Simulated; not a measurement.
Problem. The francium ion Fr9+ is in [Xe] 4f14 5d10. Method: scalar-relativistic Kohn-Sham, BLYP, spin-polarised, spherical densities, finite nucleus; Fermi nuclear charge, rms radius of each element as measured or else 0.836 A^(1/3) + 0.57 fm; computed with a radial shooting solver on a logarithmic mesh with Libxc functionals. Open shells are filled with parallel spins first. One electron is removed from 4f, 5p, 5d, 5s in turn, with full relaxation. Which removal costs least, and what does each cost?

Solution. 5d 181.61 eV; 5p 270.67 eV; 5s 350.38 eV; 4f 382.46 eV. The 5d electron leaves first.

Time and hardware: 5 timed runs behind this needed 0.28 to 0.31 s of wall time each (median 0.28 s), on one thread (processor not recorded).
